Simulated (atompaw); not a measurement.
**What one change does to a pseudopotential (thorium (Th), PAW (atompaw))**

thorium, PAW, made with atompaw 4.2.0.5 (PBE, scalar-relativistic). Core [Xe] 4f14 5d10, reference 5f0 6s2 6p6 6d1 7s0 7p0 (charge +3). Waves: 6s (bound): rc 2.25 bohr; 7s (bound, empty): rc 2.85 bohr; 6p (bound): rc 2.85 bohr; 7p (bound, empty): rc 2.85 bohr; 6d (bound): rc 2.40 bohr; 6d channel at -1.2 Ry: rc 2.40 bohr; 5f (bound, empty): rc 2.85 bohr; 5f channel at 3.05 Ry: rc 1.15 bohr. Local part: troulliermartins scheme with l = 4 at 0 Ry, radius 2.10 bohr. Core correction: smooth core density matched at 2.80 bohr. Augmentation charge: gaussian compensation charge, radius 2.20 bohr; PAW radius 2.85 bohr; waves and projectors: custom polynom vanderbiltortho.

Change: wave 5f channel at 3.05 Ry: rc 1.15 bohr becomes 5f channel at 8.59 Ry: rc 1.15 bohr.

Cutoffs: the cutoffs (Ry, on a coarse ladder) from which the occupation-weighted sum of valence levels, in a spherical-Bessel basis at the reference potential, stays within 10 and 1 mRy of its value at 400 Ry; they do not see the model core or the augmentation charge, which bear on the density cutoff.

Task: What does the change do?

Result: The potential gets neither clearly harder nor softer (10 Ry and 18 Ry → 10 Ry and 18 Ry); the bound ghosts move from s to f, s; the range in which the f phases agree narrows (upper end -0.5 → -1.7).

| quantity | base | changed |
| --- | --- | --- |
| cutoff, loose | 10 Ry | 10 Ry |
| cutoff, tight | 18 Ry | 18 Ry |
| bound ghosts | s | s, f |
| s: phases at 2.86 bohr within 0.05 rad from the reference energy up to (Ry; the scan ends near 5) | 3.4 | 3.4 |
| p: phases at 2.86 bohr within 0.05 rad from the reference energy up to (Ry; the scan ends near 5) | 0.0 | 0.0 |
| d: phases at 2.86 bohr within 0.05 rad from the reference energy up to (Ry; the scan ends near 5) | 0.5 | 0.5 |
| f: phases at 2.86 bohr within 0.05 rad from the reference energy up to (Ry; the scan ends near 5) | -0.5 | -1.7 |
| lowest overlap eigenvalue by channel | s 0.56, p 0.83, d 0.65, f 0.99 | s 0.56, p 0.83, d 0.65, f 1.00 |

 A true bound ghost makes a file unfit for plane-wave use even where its test errors are small: the radial tests pick states by their node count and pass the ghost by. The cutoffs see the waves, projectors and local potential, not the compensation charge or the core.

Two timed runs behind this needed 11 s of wall time each, on one thread (processor not recorded).
